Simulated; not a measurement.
Reactions of `O[SiH](F)[NH][GeH3]`.

Isolated molecules relaxed with PBE0-D4/def2-TZVP; ΔE leaves out vibrations. CBS: MP2 limit from def2 TZ/QZ plus the TZ coupled-cluster correction, frozen cores. This one scheme is used for every species. Functionals use def2-TZVPP. B3LYP here is the variant with VWN-RPA as its local correlation; programs differ in this. Elements past krypton have def2 core potentials. For Ge, Te outer-core shells are correlated without core-valence functions, which leaves a few kJ/mol of doubt a bond. Scalar relativity is left out up to krypton. One conformer a species, not always the lowest.

```
                                                                                          reaction  CCSD(T)/CBS(def2) (eV)
`O[SiH](F)[NH][GeH3]` + `[OH][Ge]([F])([F])[F]` → `F[SiH](F)[NH][GeH3]` + `[OH][Ge]([OH])([F])[F]`                   -0.31
                    `O[SiH](F)[NH][GeH3]` + `O[SiH](Cl)Cl` → `Cl[SiH](Cl)[O][GeH3]` + `N[SiH](O)F`                   -0.35
                               `O[SiH](F)[NH][GeH3]` + `NB(O)F` → `OB(F)[NH][GeH3]` + `N[SiH](O)F`                   -0.06
                                        `O[SiH](F)[NH][GeH3]` + H₂S → `O[SiH](F)S` + `[NH2][GeH3]`                    0.23
                      `O[SiH](F)[NH][GeH3]` + `O[SiH](O)O` → `O[SiH](O)O[SiH](O)F` + `[NH2][GeH3]`                       ?
                       `O[SiH](F)[NH][GeH3]` + `N[SiH](F)F` → `F[SiH](F)[NH][GeH3]` + `N[SiH](O)F`                   -0.02
                  `O[SiH](F)[NH][GeH3]` + `N[Si](O)(F)F` → `O[SiH](F)N[Si](O)(F)F` + `[NH2][GeH3]`                       ?
                                       `O[SiH](F)[NH][GeH3]` + CH₃OH → `C[O][GeH3]` + `N[SiH](O)F`                   -0.13
                 `O[SiH](F)[NH][GeH3]` + `C=C[SiH2]O` → `C=C[Si@@H](O)[Si@@H](O)F` + `[NH2][GeH3]`                       ?
                               `O[SiH](F)[NH][GeH3]` + `B[Te]C` → `C[Te][SiH](O)F` + `B[NH][GeH3]`                   -0.29
```

Problem. Fill in the missing values. (Estimate.)

Solution. The program gave: `O[SiH](F)[NH][GeH3]` + `O[SiH](O)O` → `O[SiH](O)O[SiH](O)F` + `[NH2][GeH3]`: -0.55 eV; `O[SiH](F)[NH][GeH3]` + `N[Si](O)(F)F` → `O[SiH](F)N[Si](O)(F)F` + `[NH2][GeH3]`: +0.04 eV; `O[SiH](F)[NH][GeH3]` + `C=C[SiH2]O` → `C=C[Si@@H](O)[Si@@H](O)F` + `[NH2][GeH3]`: +1.10 eV.

Largest T1 diagnostic: 0.015, for `B[Te]C`.

Wall-clock times of runs on species here (3 to 14 atoms): PBE0-D4/def2-TZVPP single point (24 runs), 0.25 to 14 s each on 2 to 4 threads, plus one NVIDIA H100 GPU for 3 of the runs; PBE0-D4/def2-TZVP relaxation (24 runs), 0.6 to 61 s each on 2 to 4 threads, plus one NVIDIA H100 GPU for 4 of the runs; CCSD(T)/def2-TZVPP single point (24 runs), 0.3 s to 4.9 min each on 2 to 4 threads, plus one NVIDIA H100 GPU for 7 of the runs; PBE0-D4/def2-TZVP vibrational analysis (17 runs), 2.9 s to 4 min each on 2 to 4 threads, plus one NVIDIA H100 GPU for one of the runs. They ran on various AMD EPYC, Arm Neoverse and Intel Xeon processors (where recorded). Some hosts and some GPUs were shared with other jobs. The program was a development build.
